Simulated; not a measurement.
`O/C([SiH3])=C/S`, charge 0, multiplicity 1.

Question: Give a relaxed structure at PBE0-D4/def2-TZVP (the Gaussian-basis code of the program). (An estimate is asked.)

Answer: the program gave:
Cartesian coordinates in Å:
```
O 0.1392 -1.4434 -1.3633
C -0.0532 -0.4198 -0.4959
Si 0.5434 -0.7716 1.2670
C -0.6085 0.7451 -0.8506
S -0.9762 1.9493 0.3704
H -0.1940 -1.1972 -2.2353
H 1.5491 0.2370 1.6779
H -0.5912 -0.7837 2.2217
H 1.1725 -2.1169 1.2388
H -0.9357 0.9353 -1.8720
H -0.0455 2.8660 0.0412
```
This is one stationary point; other conformers may exist.

Wall-clock times of runs on this molecule (11 atoms): PBE0-D4/def2-TZVP relaxation, 29 s; PBE0-D4/def2-TZVP vibrational analysis, 2.8 min. They ran on 4 threads of Arm Neoverse V1. The hosts were shared, and the program was a development build.
